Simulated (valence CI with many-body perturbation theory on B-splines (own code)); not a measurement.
Values are calculated unless marked as measured or tabulated.
## Energy levels of U XI

Method: valence CI with perturbative core correlation (CI+MBPT): four valence electrons over a frozen Dirac-Fock core [Xe] 4f14 5d10, radial functions for each j: 8 s, 8 p, 9 d, 9 f, 6 g, 3 h, 2 i, with the one-electron correlation potential Σ1, the two-electron term Σ2, the three-electron term Σ3, Breit, model QED; selected CI, second order for the rest, scaled by the run's own slope (own B-spline code, finite nucleus).

No measured levels were compared; by estimate levels hold to about 250 cm⁻¹ or 0.2 % of their energy and the worst to 1 %, as in measured heavy ions of charge 2 to 7; those with d or f electrons hold less well. Core correlation moves these levels by up to 20000 cm⁻¹, and in measured spectra 5 to 20 % of such shifts remained as error; rates that hang on mixing are uncertain with them.

Levels 46 to 67 of 67, with energies above the lowest level, (6s^2 6p1/2^2) J=0. "Leading %" is the weight of the configuration and term that name the level; weights of strongly mixed levels are sums over their largest components and can fall short, so below about 35 % the name and the second component can differ from the true leading terms, or belong to a minority configuration. In the jj column 3d3/2^4 stands for four electrons in 3d with j = 3/2.

```tsv
No.	Configuration	Term	J	E (eV)	Leading %	Second component	g	Leading jj
46	5f 6s 6p2	5F°	2	49.180	30	23 % 5f 6s 6p2 5G°	0.994	5f5/2 6s 6p1/2 6p3/2 (82 %)
47	5f 6s 6p2	5G°	4	49.185	61	16 % 5f 6s 6p2 5D°	1.177	5f5/2 6s 6p1/2 6p3/2 (69 %)
48	5f 6s 6p2	5F°	1	49.695	62	8 % 6s 6p3 3P°	0.394	5f5/2 6s 6p1/2 6p3/2 (74 %)
49	6s 6p3	1D°	2	49.913	52	10 % 6s 6p3 3D°	1.091	6s 6p1/2 6p3/2^2 (66 %)
50	5f 6s 6p2	5G°	5	50.100	62	24 % 5f 6s 6p2 5F°	1.274	5f7/2 6s 6p1/2 6p3/2 (86 %)
51	6s 6p3	3S°	1	50.315	28	26 % 6s 6p3 3P°	1.376	6s 6p1/2 6p3/2^2 (84 %)
52	5f 6s 6p2	3G°	4	50.495	40	29 % 5f 6s 6p2 5D°	1.216	5f5/2 6s 6p1/2 6p3/2 (48 %)
53	5f 6s 6p2	5D°	3	50.620	38	23 % 5f 6s 6p2 3G°	1.196	5f7/2 6s 6p1/2 6p3/2 (78 %)
54	5f 6s 6p2	3G°	5	51.004	43	30 % 5f 6s 6p2 5F°	1.233	5f5/2 6s 6p1/2 6p3/2 (52 %)
55	5f 6s 6p2	3F°	3	51.370	39	28 % 5f 6s 6p2 5F°	1.162	5f5/2 6s 6p1/2 6p3/2 (73 %)
56	5f 6s 6p2	5D°	2	51.411	36	22 % 5f 6s 6p2 3D°	1.201	5f5/2 6s 6p1/2 6p3/2 (79 %)
57	5f 6s 6p2	3G°	4	51.846	43	23 % 5f 6s 6p2 5F°	1.158	5f5/2 6s 6p1/2 6p3/2 (51 %)
58	5f 6s 6p2	5D°	1	51.847	44	23 % 5f 6s 6p2 3P°	1.246	5f5/2 6s 6p1/2 6p3/2 (76 %)
59	5f 6s 6p2	5D°	0	51.942	52	38 % 5f 6s 6p2 3P°		5f5/2 6s 6p1/2 6p3/2 (85 %)
60	5f 6s 6p2	3D°	2	51.996	34	12 % 5f 6s 6p2 3F°	1.000	5f7/2 6s 6p1/2 6p3/2 (68 %)
61	5f 6s 6p2	5G°	6	52.004	50	46 % 5f 6s 6p2 3H°	1.250	5f7/2 6s 6p1/2 6p3/2 (93 %)
62	5f 6s 6p2	3G°	3	52.367	45	29 % 5f 6s 6p2 3D°	1.020	5f5/2 6s 6p1/2 6p3/2 (47 %)
63	5f 6s 6p2	3F°	4	52.641	51	21 % 5f 6s 6p2 1G°	1.159	5f7/2 6s 6p1/2 6p3/2 (73 %)
64	5f 6s 6p2	3G°	5	53.091	55	16 % 5f 6s 6p2 1H°	1.147	5f7/2 6s 6p1/2 6p3/2 (63 %)
65	5f 6s 6p2	3H°	4	53.339	40	9 % 5f 6s 6p2 1G°	0.941	5f5/2 6s 6p1/2 6p3/2 (77 %)
66	5f 6s 6p2	3F°	2	53.421	60	15 % 5f 6s 6p2 3D°	0.815	5f7/2 6s 6p1/2 6p3/2 (54 %)
67	5f 6s 6p2	1F°	3	53.972	48	25 % 5f 6s 6p2 3F°	0.991	5f7/2 6s 6p1/2 6p3/2 (49 %)
```

Run time: a run of the calculation behind this took 7.8 min (wall time) on one thread of Intel Xeon at 2.3 GHz. The host was shared with other jobs, which can slow a run.
